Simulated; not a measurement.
A set of 12 reactions (substitution), with CCSD(T)/CBS values in kJ/mol:

```
                                                             reaction     ΔE
                        `FCCCF` + `OC(F)(F)F` → `FCCOC(F)(F)F` + `CF`   61.6
 `CB(F)[SiH3]` + `[F][Al]([F])[SH]` → `C[S][Al]([F])[F]` + `FB[SiH3]`   77.3
                               `CC(=N)S` + H₂Te → `N=C(S)[TeH]` + CH₄    1.9
`CS[SiH](O)F` + `BN[SiH2][SiH3]` → `BN(C)[SiH2][SiH3]` + `O[SiH](F)S`   15.7
         `C[Si](C)(O)Cl` + `NC[SiH2]O` → `CO[SiH2]CN` + `C[SiH](O)Cl`  114.0
                      `Cc1ccc(F)cc1` + `CNCO` → `CNCOC` + `Fc1ccccc1`   46.3
     `C/N=C(\C)BO` + `C[NH][AlH2]` → `CC1=[N+](C)[AlH2-][N]1C` + `BO`  -91.1
 `C[CH2][GeH]([OH])[OH]` + `[SiH3]S` → `CCS[SiH3]` + `[OH][GeH2][OH]`   46.9
                          `CS[SiH2]O` + `OC=S` → `COC=S` + `O[SiH2]S`   28.5
          `C=CS[Si](Cl)(Cl)Cl` + CH₃NH₂ → `C=CNC` + `S[Si](Cl)(Cl)Cl`   -9.7
                  `CCSC=S` + `C[SiH](O)Cl` → `C[SiH](Cl)OC=S` + `CCS`   38.5
                   `COCBF` + `C[O][Ge][SH]` → `C[O][Ge][S]C` + `OCBF`  -38.4
```

Calculated with an electronic-structure code (gas phase, PBE0-D4/def2-TZVP geometries, no zero-point term in ΔE). CCSD(T)/CBS is the MP2 limit (def2-TZVPP, def2-QZVPP) plus CCSD(T) − MP2 in def2-TZVPP, frozen cores. This one scheme is used for every species. Functionals use def2-TZVPP. B3LYP here is the variant with VWN-RPA as its local correlation; programs differ in this. def2 core potentials past Kr. For Ge, Te outer-core shells are correlated without core-valence functions, which leaves a few kJ/mol of doubt a bond. Scalar relativity is left out up to krypton. One conformer a species, not always the lowest.

**Question.** Give the mean, mean absolute and largest difference (level minus CCSD(T)/CBS, kJ/mol) for: PBE0-D4, B3LYP-D4, ωB97M-V, B2PLYP, PBE, r2SCAN, HF/def2-TZVPP, CCSD/def2-TZVPP, CCSD(T)/def2-TZVPP, HF/def2-QZVPP, MP2/def2-QZVPP, SCS-MP2/def2-QZVPP, MP2/CBS(def2), CCSD/CBS(def2). (Best estimate.)

**Answer.** The program gave:
| level | mean | mean absolute | largest |
| --- | --- | --- | --- |
| PBE0-D4 | -1.4 | 3.4 | -14.7 |
| B3LYP-D4 | -3.2 | 4.5 | -8.6 |
| ωB97M-V | -0.9 | 3.7 | 8.2 |
| B2PLYP | -1.9 | 3.6 | -9.4 |
| PBE | -1.4 | 3.0 | -12.5 |
| r2SCAN | -1.2 | 4.0 | -11.1 |
| HF/def2-TZVPP | -4.8 | 12.6 | 24.2 |
| CCSD/def2-TZVPP | -0.7 | 4.5 | 10.4 |
| CCSD(T)/def2-TZVPP | -0.8 | 3.1 | -5.5 |
| HF/def2-QZVPP | -5.2 | 12.9 | 23.4 |
| MP2/def2-QZVPP | 0.7 | 4.0 | -7.5 |
| SCS-MP2/def2-QZVPP | -1.1 | 1.7 | -3.6 |
| MP2/CBS(def2) | 1.2 | 5.1 | 9.2 |
| CCSD/CBS(def2) | 0.1 | 1.8 | 5.1 |

The largest T1 diagnostic in the set is 0.018, for `OC=S` (customary mark 0.02).

CCSD(T)/CBS is a level of theory with its own doubt, and the functionals carry their triple-zeta basis error, so these figures describe this set and don't rank the functionals.

Wall-clock times of runs on species here (3 to 18 atoms): PBE0-D4/def2-TZVPP single point (47 runs), 0.25 to 20 s each on 2 to 4 threads, plus one NVIDIA H100 GPU for 5 of the runs; wB97M-V/def2-TZVPP single point (47 runs), 0.9 to 27 s each on 2 to 4 threads, plus one NVIDIA H100 GPU for 5 of the runs; MP2/def2-QZVPP single point (40 runs), 4.9 to 56 s each on 2 to 4 threads, plus one NVIDIA H100 GPU for 5 of the runs; PBE0-D4/def2-TZVP vibrational analysis (37 runs), 1.5 s to 6.6 min each on 2 to 4 threads, plus one NVIDIA H100 GPU for one of the runs. They ran on various AMD EPYC, Arm Neoverse and Intel Xeon processors (where recorded). Some hosts and some GPUs were shared, and the program was a development build.
